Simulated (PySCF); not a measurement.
Isomers of C4H10Si, mass 86.055 u with the commonest isotopes. Level of theory: PBE0-D3(BJ)/def2-SVP geometry optimisation, gas phase in PySCF. One conformer each, none proved a minimum here; rigid rotors.

Question: Order these by rotational constant B, smallest first.
A. `[CH2:1]1[CH2:2][CH2:3][SiH2:4][CH2:5]1` with C5–C1–C2–C3 -50°, C1–C2–C3–Si4 37°, C2–C3–Si4–C5 -13°, C3–Si4–C5–C1 -13°
B. `[CH2:1]=[C:2]([CH3:3])[SiH2:4][CH3:5]` with C1–C2–Si4–C5 -123°
C. `[CH3:1][SiH:2]1[CH2:3][CH2:4][CH2:5]1` with C1–Si2–C3–C4 -138°, Si2–C3–C4–C5 23°, C3–C4–C5–Si2 -23°, C1–Si2–C5–C4 138°

Answer: B (2527 MHz), C (2856 MHz), A (4116 MHz).

Question: Order these by rotational constant A, smallest first.
A. `[CH2:1]1[CH2:2][CH2:3][SiH2:4][CH2:5]1` with C5–C1–C2–C3 -50°, C1–C2–C3–Si4 37°, C2–C3–Si4–C5 -13°, C3–Si4–C5–C1 -13°
B. `[CH3:1][SiH:2]1[CH2:3][CH2:4][CH2:5]1` with C1–Si2–C3–C4 -138°, Si2–C3–C4–C5 23°, C3–C4–C5–Si2 -23°, C1–Si2–C5–C4 138°
C. `[CH2:1]=[C:2]([CH3:3])[SiH2:4][CH3:5]` with C1–C2–Si4–C5 -123°

Answer: A (5469 MHz), C (5813 MHz), B (7504 MHz).

Question: Order these by out-of-plane moment Σ m c² = (Ia + Ib − Ic)/2, smallest first.
A. `[CH2:1]=[C:2]([CH3:3])[SiH2:4][CH3:5]` with C1–C2–Si4–C5 -123°
B. `[CH2:1]1[CH2:2][CH2:3][SiH2:4][CH2:5]1` with C5–C1–C2–C3 -50°, C1–C2–C3–Si4 37°, C2–C3–Si4–C5 -13°, C3–Si4–C5–C1 -13°
C. `[CH3:1][SiH:2]1[CH2:3][CH2:4][CH2:5]1` with C1–Si2–C3–C4 -138°, Si2–C3–C4–C5 23°, C3–C4–C5–Si2 -23°, C1–Si2–C5–C4 138°

Answer: B (12.21 u·Å²), C (18.05 u·Å²), A (20.69 u·Å²).

```
       SMILES  point group  Ia (u·Å²)  Ib (u·Å²)  Ic (u·Å²)      κ  μa (D)  μb (D)  μc (D)
C=C(C)[SiH2]C           C1      86.94     200.00     245.55  -0.75    0.04    0.75    0.45
  C[SiH]1CCC1           Cs      67.35     176.93     208.17  -0.83    0.44    0.00    0.51
 C1CC[SiH2]C1           C2      92.41     122.78     190.77   0.04    0.70    0.00    0.00
```

Timing: 3 timed runs behind this (PBE0-D3(BJ)/def2-SVP geometry optimisation; inputs of 15 atoms) took 26 to 73 s of wall time each, on one thread of Arm Neoverse V2 (where recorded). Some hosts were shared with other jobs.
